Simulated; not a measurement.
The same silylene extrusion along the group F, Cl, Br.

Calculated with an electronic-structure code (gas phase, PBE0-D4/def2-TZVP geometries, no zero-point term in ΔE). CCSD(T)/CBS is the MP2 limit (def2-TZVPP, def2-QZVPP) plus CCSD(T) − MP2 in def2-TZVPP, frozen cores. This one scheme is used for every species. DFT in def2-TZVPP. For Br outer-core shells are correlated without core-valence functions, which leaves a few kJ/mol of doubt a bond. Scalar relativity is left out up to krypton. Each species was taken in one conformer, which may not be the lowest. Close contacts that the SMILES don't draw, and that count in the energies: Br···Al 2.67 Å in `[CH3][AlH][SiH2]Br`.

```tsv
reaction	CCSD(T)/CBS(def2) (kJ/mol)
`[CH3][AlH][SiH2]F` → `[CH3][AlH2]` + `F[SiH]`	196
`[CH3][AlH][SiH2]Cl` → `[CH3][AlH2]` + `[SiH]Cl`	?
`[CH3][AlH][SiH2]Br` → `[CH3][AlH2]` + `[SiH]Br`	206
```

Task: Fill in the missing values. (An estimate is asked.)

Result: Computed: `[CH3][AlH][SiH2]Cl` → `[CH3][AlH2]` + `[SiH]Cl`: +200.5 kJ/mol.

Largest T1 diagnostic: 0.015, for `F[SiH]`.

Wall times of runs on species here (3 to 10 atoms): PBE0-D4/def2-TZVPP single point (7 runs), 0.4 to 9.6 s each; MP2/def2-QZVPP single point (3 runs), 23 to 59 s each. They ran on 2 to 4 threads of various AMD EPYC and Arm Neoverse processors (where recorded). Some hosts were shared, and the program was a development build.
